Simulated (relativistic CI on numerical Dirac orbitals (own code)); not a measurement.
Mt53+: sensitivity of the levels to the model

Base calculation: Dirac-Coulomb-Breit CI, orbitals from a KLI potential per configuration, model QED, unscaled Slater integrals.

Configurations in the expansion (outside the closed core [Ar] 3d10): 4s²4p⁶4d¹⁰4f¹⁰, 4s²4p⁶4d⁹4f¹¹, 4s²4p⁶4d⁸4f¹², 4s²4p⁶4d¹⁰4f⁹5s, 4s²4p⁵4d¹⁰4f¹¹, 4s²4p⁶4d¹⁰4f⁸5s², 4s²4p⁴4d¹⁰4f¹², 4s4p⁶4d¹⁰4f¹¹, 4s²4p⁵4d⁹4f¹², 4p⁶4d¹⁰4f¹², 4s4p⁶4d⁹4f¹². Levels of other configurations are missing.

Variants: (1) P86 correlation estimate; (2) one mean potential for all configurations; (3) only the first configuration. Shifts of the energy above 4s²4p⁶4d¹⁰4f¹⁰ ⁵I8, in cm⁻¹, for the lowest level and the first level of each name with at least 55 % of one term (blank where a level changes its place among those of its configuration and J or its character, or is not in the variant):

| Level | Base | Δ(1) | Δ(2) | Δ(3) |
| --- | --- | --- | --- | --- |
| 4s²4p⁶4d¹⁰4f¹⁰ ⁵I8 | 0 | 0 | 0 | 0 |
| 4s²4p⁶4d¹⁰4f¹⁰ ⁵I7 | 257722 | 0 | +209 | -170 |
| 4s²4p⁶4d¹⁰4f¹⁰ ³L9 | 332901 | 0 | +114 | -1512 |
| 4s²4p⁶4d¹⁰4f¹⁰ ³M10 | 364918 | -1 | +87 | -2531 |
| 4s²4p⁶4d¹⁰4f¹⁰ ⁵I6 | 541856 | 0 | +368 | +1005 |
| 4s²4p⁶4d¹⁰4f¹⁰ ⁵F2 | 595872 | +1 | +263 | +5256 |
| 4s²4p⁶4d¹⁰4f¹⁰ ³M9 | 620639 | -1 | +293 | -2160 |

At this charge energies of transitions that change n are usually good to better than 1 %, and those within a shell (Δn = 0) to a few per cent.

Ionisation energy from the two ground configurations alone: base 3089.98 eV; P86 correlation estimate 3092.38 eV.

LS names give the leading component of a level, which can be under half, so a name can repeat, a term be missing and a line seem to break the LS rules.

Time and hardware: 4 timed runs behind this needed 0.14 to 2.1 s of wall time each, on one thread (processor not recorded).
